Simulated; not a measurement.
The structure below was handed to an optimiser as a first guess. [H3O4S]+ (intended: SMILES O=S(O)(O)=[OH+]), torsions set: O3-S2-O4-H7 = 120 deg, O3-S2-O5-H8 = 90 deg.

```xyz
8

O      0.1143    -1.2728    -1.0907
S      0.0193    -0.1859    -0.2149
O     -1.3723     0.4080    -0.0722
O      0.8806     1.0134    -0.5872
O      0.4224    -0.4800     1.2206
H     -1.8982     0.5874    -0.8613
H      1.6129     1.2648    -0.0136
H      0.2211    -1.3348     1.6194
```
Charge +1, spin multiplicity 1.

Level of theory: PBE-D3(BJ)/def2-TZVP, restricted.

After 13 energy evaluations the energy has fallen by 25.96 kJ/mol and the intended bonds are there. The end point (C3): minimum. The set torsions now read -168, 88°.

Final geometry:
```xyz
8

O      0.3000    -1.1399    -1.0805
S      0.0333    -0.1263    -0.1200
O     -1.4281     0.3819    -0.0291
O      0.8085     1.2065    -0.2779
O      0.3266    -0.4740     1.3616
H     -1.8560     0.4770    -0.9150
H      1.7529     1.0717    -0.5364
H      0.0628    -1.3968     1.5976
```

Bonds are judged by distance (1.2 times the sum of covalent radii, 1.32 for bridging hydrogen, 1.5 where pieces are held stiffly; atoms across a flat four-ring of two O, N, S or halogen bridges, and doubly bridged s-block atoms, are not joined).
